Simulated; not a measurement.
Results of a calculation; reference values are marked as such.
Species: Am78+. Configuration: [Ne] 3s2 3p5 (the NIST ground configuration).

Code: a radial shooting solver on a logarithmic mesh with Libxc functionals. Model: scalar-relativistic Kohn-Sham, SCAN, spin-polarised, spherical densities, finite nucleus; open shells are filled with parallel spins first (spin-orbit coupling, left out, can overturn this in heavy ions); meta-GGA in the generalised Kohn-Sham scheme; Fermi nuclear charge, rms radius 5.9048 fm.

Energy parts (eV):
part                       energy
total                  -613692.71
kinetic                 765415.61
electron-nucleus      -1424371.03
Hartree                  51801.37
exchange-correlation     -6538.65

Orbitals (lengths in bohr, moments of r in powers of bohr; <r^-3> diverges for s and p1/2):
orbital  occ.  eigenvalue (eV)  <1/r>  <r^-3>
1s up       1        -132653.8  130.0       -
1s down     1        -132648.6  130.0       -
2s up       1        -30703.64  30.96       -
2s down     1        -30700.12  30.96       -
2p up       3        -26475.05  25.39   55590
2p down     3        -26469.55  25.39   55580
3s up       1        -12138.85  12.11       -
3s down     1        -12121.46  12.10       -
3p up       3        -10923.28  10.55   15880
3p down     2        -10906.09  10.55   15870

The highest occupied level is 3p down at -10906.1 eV. The spin density at the nucleus is 150.2 e/bohr^3 (1s -137.2, 2s 163.3, 3s 124.1). Summed over all electrons, <r^2> = 0.1728 bohr^2, which gives a Langevin (diamagnetic) susceptibility term of -0.137 x 10^-6 cm^3/mol. Spin moment in Bohr magnetons: 1. The density falls to 0.001 e/bohr^3 at r = 0.44 bohr. The electron density at the nucleus is 8.71e+06 e/bohr^3 (large components only). For comparison, the ionisation energy in NIST's Atomic Spectra Database is 10650 eV (theoretical). In exact Kohn-Sham theory the highest level is minus the ionisation energy; the functional's error, spin-orbit coupling or QED terms that a run lacks, the filling of open shells and the uncertainty of a tabulated value can all part the two.

Timing: the run behind this needed 0.11 s on one thread (processor not recorded).
